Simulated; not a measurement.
Results of a calculation; reference values are marked as such.
No3+, 99 electrons, occupied as [Rn] 5f13. Code: a radial shooting solver on a logarithmic mesh with Libxc functionals. Model: scalar-relativistic Kohn-Sham, r2SCAN, spin-polarised, spherical densities, finite nucleus; open shells are filled with parallel spins first (spin-orbit coupling, left out, can overturn this in heavy ions); meta-GGA in the generalised Kohn-Sham scheme; Fermi nuclear charge, rms radius 5.9 fm (estimated from 0.836 A^(1/3) + 0.57 fm).

Normalised radial functions P(r) = r R(r), r in bohr:

| r | 5d down | 6s down |
|---|---|---|
| 0.0007651 | 0.0000 | 0.0836 |
| 0.00102 | 0.0001 | 0.0981 |
| 0.001361 | 0.0001 | 0.1135 |
| 0.00183 | 0.0002 | 0.1295 |
| 0.002441 | 0.0005 | 0.1433 |
| 0.003281 | 0.0011 | 0.1530 |
| 0.004377 | 0.0022 | 0.1540 |
| 0.005884 | 0.0048 | 0.1408 |
| 0.007848 | 0.0099 | 0.1079 |
| 0.01047 | 0.0203 | 0.0502 |
| 0.01407 | 0.0412 | -0.0346 |
| 0.01877 | 0.0794 | -0.1298 |
| 0.02524 | 0.1480 | -0.2087 |
| 0.03366 | 0.2530 | -0.2178 |
| 0.04489 | 0.3921 | -0.1148 |
| 0.06036 | 0.5301 | 0.0983 |
| 0.0805 | 0.5633 | 0.2891 |
| 0.1082 | 0.3580 | 0.2588 |
| 0.1444 | -0.1171 | -0.0673 |
| 0.1925 | -0.6456 | -0.4060 |
| 0.2589 | -0.7588 | -0.2781 |
| 0.3452 | -0.1534 | 0.3050 |
| 0.4642 | 0.8362 | 0.6152 |
| 0.6191 | 1.3802 | 0.0916 |
| 0.8323 | 1.1642 | -0.7776 |
| 1.11 | 0.6162 | -1.1085 |
| 1.481 | 0.2108 | -0.8245 |
| 1.991 | 0.0423 | -0.3659 |
| 2.655 | 0.0047 | -0.0976 |
| 3.57 | 0.0002 | -0.0128 |
| 4.761 | 0.0000 | -0.0008 |

5d down: eigenvalue -180.88 eV, 2 radial nodes at r = 0.136, 0.362 bohr, <r> = 0.715 bohr, 90 % of the charge inside 1.04 bohr. 6s down: eigenvalue -95.128 eV, 5 radial nodes at r = 0.0126, 0.0533, 0.138, 0.300, 0.638 bohr, <r> = 1.20 bohr, 90 % of the charge inside 1.71 bohr.

The run behind this took 0.32 s of wall time on one thread of AMD EPYC 7R43. The host was shared with other jobs, which can slow a run.
